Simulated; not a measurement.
Species: Sg. Configuration: [Hg] 5f14 6p4 6d4 7s2 7p2 (not the ground configuration). Calculated with a radial shooting solver on a logarithmic mesh with Libxc functionals: Dirac Kohn-Sham, PBEsol, spin-unpolarised, spherical densities, point nucleus; open shells fill j = l - 1/2 first.

Normalised radial functions P(r) = r R(r) (large component), r in bohr:

r,6p1/2,6p3/2,5f7/2
0.0007769,0.0247,0.0015,0.0000
0.001078,0.0316,0.0026,0.0000
0.001497,0.0407,0.0047,0.0000
0.002095,0.0533,0.0084,0.0000
0.002908,0.0700,0.0148,0.0000
0.004037,0.0923,0.0254,0.0000
0.005604,0.1213,0.0426,0.0000
0.007842,0.1577,0.0697,0.0001
0.01089,0.1958,0.1069,0.0004
0.01511,0.2246,0.1517,0.0014
0.02098,0.2210,0.1907,0.0045
0.02912,0.1520,0.1945,0.0134
0.04075,-0.0088,0.1192,0.0380
0.05657,-0.2119,-0.0483,0.0960
0.07853,-0.3106,-0.2312,0.2139
0.109,-0.1240,-0.2384,0.4024
0.1526,0.2859,0.0579,0.6032
0.2118,0.3981,0.3608,0.6204
0.294,-0.1097,0.1684,0.2560
0.4081,-0.6080,-0.3951,-0.4390
0.5711,-0.1788,-0.4423,-1.0540
0.7928,0.7590,0.2906,-1.1538
1.101,1.1111,0.9402,-0.8326
1.528,0.7388,0.9033,-0.4251
2.138,0.2597,0.4614,-0.1480
2.968,0.0488,0.1351,-0.0348
4.12,0.0041,0.0205,-0.0048
5.719,0.0001,0.0013,-0.0003
8.003,0.0000,0.0000,0.0000
11.11,0.0000,0.0000,0.0000
15.42,0.0000,0.0000,0.0000

6p1/2: eigenvalue -68.124 eV, 4 radial nodes at r = 0.0402, 0.121, 0.279, 0.608 bohr, <r> = 1.17 bohr, 90 % of the charge inside 1.67 bohr. 6p3/2: eigenvalue -41.912 eV, 4 radial nodes at r = 0.0521, 0.145, 0.325, 0.710 bohr, <r> = 1.41 bohr, 90 % of the charge inside 2.03 bohr. 5f7/2: eigenvalue -36.089 eV, 1 radial node at r = 0.335 bohr, <r> = 0.868 bohr, 90 % of the charge inside 1.34 bohr.

The run behind this took 0.35 s of wall time on one thread (processor not recorded).
